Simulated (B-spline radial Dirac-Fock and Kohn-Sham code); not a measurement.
**How the binding energies of Rn⁶⁺ add up**

System: Rn⁶⁺, configuration [Xe] 4f14 5d10 6s2, inside a Watson sphere of charge -6 and radius 2.7 Å (a model of the Madelung potential; inside it an electron's potential energy is raised by 32.0 eV); nuclear rms radius 5.6915 fm (A = 222).

These are calculated numbers from a radial B-spline solver; the model is multi-electron Dirac-Fock with separately optimised hole states, Breit and Lamb-shift corrections added in first order. Correlation energy is missing from these numbers. Energies are counted from the vacuum level.

All terms are in eV, carry their sign (relaxation lowers the binding energy) and add up to the binding energy; ⟨r⟩ is the mean radius of the orbital in the initial state.

```
subshell  −ε (Koopmans)  relaxation    Breit  self-energy  vacuum polarisation  binding energy  ⟨r⟩ (bohr)
       K        99119.7      -96.06  -379.91      -261.10                59.32         98442.0       0.015
      L1        18238.5      -56.55   -45.45       -40.82                 8.84         18104.5       0.062
      L2        17518.3      -61.90   -75.22        -2.31                 0.78         17379.6       0.051
      L3        14763.7      -57.01   -42.18        -3.56                -0.28         14660.7       0.060
      M1         4578.9      -30.64    -8.67        -9.54                 2.04          4532.1       0.162
      M2         4254.1      -32.06   -14.78        -0.76                 0.19          4206.7       0.153
      M3         3623.8      -29.37    -7.66        -0.91                -0.09          3585.7       0.170
      M4         3102.4      -32.78    -6.47         0.65                -0.10          3063.7       0.148
      M5         2971.5      -31.87    -4.19         0.31                -0.09          2935.7       0.153
      N1         1163.2      -12.21    -1.86        -2.45                 0.53          1147.2       0.356
      N2         1019.0      -12.28    -3.28        -0.14                 0.04          1003.3       0.356
      N3          858.5      -10.83    -1.44        -0.18                -0.03           846.0       0.390
      N4          625.3      -10.90    -0.96         0.19                -0.03           613.6       0.391
      N5          595.1      -10.46    -0.44         0.12                -0.03           584.3       0.402
      N6          289.1      -10.84     0.11         0.16                -0.02           278.5       0.403
      N7          281.9      -10.60     0.34         0.13                -0.02           271.7       0.409
      O1          266.9       -2.91    -0.35        -0.53                 0.11           263.2       0.775
      O2          212.2       -2.69    -0.60         0.00                 0.00           208.9       0.818
      O3          178.6       -2.17    -0.21        -0.01                -0.01           176.2       0.895
      O4          96.81       -1.66    -0.07         0.05                -0.01           95.12       1.033
      O5          92.09       -1.51     0.01         0.04                -0.01           90.61       1.065
      P1          56.68       -0.30    -0.07        -0.11                 0.02           56.23       1.706
```

For the deepest level, K (1s), the Breit terms make up -0.386 % of the binding energy, QED -0.205 % and orbital relaxation -0.098 %.
